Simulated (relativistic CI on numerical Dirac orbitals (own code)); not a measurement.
**Judd-Ofelt analysis for Cm⁵⁺**

Calculated at this level of theory: Dirac-Coulomb-Breit CI, separate exchange-only KLI orbitals for each configuration, model QED, valence Slater integrals scaled by 0.7 (own radial code, finite nucleus).

Configuration 5f⁵ alone, in intermediate coupling. Take Ω₂ = 6.65, Ω₄ = 4.45, Ω₆ = 0.98 (10⁻²⁰ cm²) and refractive index n = 1.63 as given. A_ED = 64π⁴e²ν³ n(n² + 2)²/[27h(2J + 1)] Σ Ω_λ |U^λ|², in Gaussian units with ν in cm⁻¹, and A_MD is n³ times the free-ion magnetic-dipole rate; a dash marks a rate that is forbidden or under 2 % of the level's free-ion decay.

Emitting level ⁶H°11/2 at 13276 cm⁻¹ (radiative decay alone: multiphonon quenching in a host is left out, and the level can lie too high or too low):

| To | ν (cm⁻¹) | U² squared | U⁴ squared | U⁶ squared | Free-ion A(M1) (s⁻¹) |
| --- | --- | --- | --- | --- | --- |
| ⁶H°5/2 | 13276 | 0.0000 | 0.0099 | 0.2958 | - |
| ⁶H°7/2 | 7623 | 0.0865 | 0.1868 | 0.0905 | - |
| ⁶F°5/2 | 4200 | 0.0000 | 0.0492 | 0.1409 | - |
| ⁶F°3/2 | 3608 | 0.0000 | 0.2740 | 0.0387 | - |
| ⁶H°9/2 | 3194 | 0.2978 | 0.1929 | 0.0001 | 2.43 |
| ⁶F°1/2 | 2694 | 0.0000 | 0.0000 | 0.2340 | - |

Give the rates, branching ratios and the radiative lifetime.

The rates are:

| To | λ (nm) | A_ED (s⁻¹) | A_MD (s⁻¹) | β (%) |
| --- | --- | --- | --- | --- |
| ⁶H°5/2 | 753 | 185 | 0 | 46.8 |
| ⁶H°7/2 | 1312 | 157 | 0 | 39.7 |
| ⁶F°5/2 | 2381 | 6.26 | 0 | 1.6 |
| ⁶F°3/2 | 2772 | 14 | 0 | 3.5 |
| ⁶H°9/2 | 3131 | 21.9 | 10.5 | 8.2 |
| ⁶F°1/2 | 3712 | 1.06 | 0 | 0.3 |

τ_rad = 2.53e-03 s. Computed level positions enter as ν³, so measured ones would change the rates. For the strongest line (753 nm) and an assumed effective width Δλ = 17 nm (300 cm⁻¹), the Füchtbauer-Ladenburg formula σ = λ⁴A/(8πcn²Δλ) gives a peak emission cross-section of 0.17 × 10⁻²⁰ cm². The line to ⁶H°9/2 has a large U² element and is therefore hypersensitive to the surroundings through Ω₂.

Time and hardware: the run behind this took 0.18 s on one thread (processor not recorded).
